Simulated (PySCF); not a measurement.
Bonds: Zr1-C2 2.506 Å, Zr1-C4 2.505 Å, Zr1-C5 2.487 Å, Zr1-C6 2.487 Å, Zr1-C7 2.504 Å, Zr1-Cl12 2.352 Å, Zr1-Cl13 2.349 Å, Zr1-Cl14 2.350 Å, C2-Cl3 1.713 Å, C2-C4 1.416 Å, C2-C7 1.417 Å, C4-C5 1.416 Å, C5-C6 1.416 Å, C6-C7 1.416 Å. C4 carries H8; C5 carries H9; C6 carries H10; C7 carries H11.

Geometry: PBE0-D3(BJ)/def2-SVP; GIAO shifts from PySCF, gas phase, scalar relativity only through the core potential, averaged over equivalent atoms.

At PBE0/pcSseg-1 (def2-TZVP on Zr) (241 basis functions, 3 min wall time on 1 thread of an Intel Xeon, shared host):
```csv
atoms,δ (ppm)
C2,130.2
C4/C7,120.5
C5/C6,118.2
Cl12/Cl13/Cl14,472.6
Cl3,208.7
H8/H11,6.65
H9/H10,6.43
```

Chemical shifts δ = σref − σ; 13C (184.41 ppm), 1H (31.27 ppm) against TMS; 35Cl (943.27 ppm) against HCl, all at this level.

**Question.** Estimate the result of repeating the calculation with KT2/pcSseg-1 (def2-TZVP on Zr).

**Answer.** 
```
         atoms  δ at KT2/pcSseg-1 (def2-TZVP on Zr)  change
            C2                                122.2    -8.0
         C4/C7                                111.3    -9.2
         C5/C6                                109.1    -9.1
Cl12/Cl13/Cl14                                506.8   +34.2
           Cl3                                227.6   +18.9
        H8/H11                                 6.42   -0.23
        H9/H10                                 6.25   -0.18
```

δ = σ(ref) − σ, references computed at the same level: TMS for 13C (σ = 183.22 ppm), 1H (σ = 31.18 ppm); HCl for 35Cl (σ = 942.74 ppm).

The largest change is at Cl12/Cl13/Cl14 (chlorine bonded to Zr). Cost: 241 basis functions, 2.9 min wall time on 1 thread of an Intel Xeon, shared host. The order of the carbon signals is the same at both levels.

Zr is described by an effective core potential, so it has no shielding of its own here; spin–orbit effects on the atoms bonded to it, which can be large, are absent, and the values of these neighbours are rough. Carbons that carry Cl, above all several Cl atoms, come out too deshielded, partly because spin–orbit coupling is missing. The averaged Cl atoms aren't alike in the static structure (σ from 439 to 487 ppm); the average presumes fast exchange among these sites.
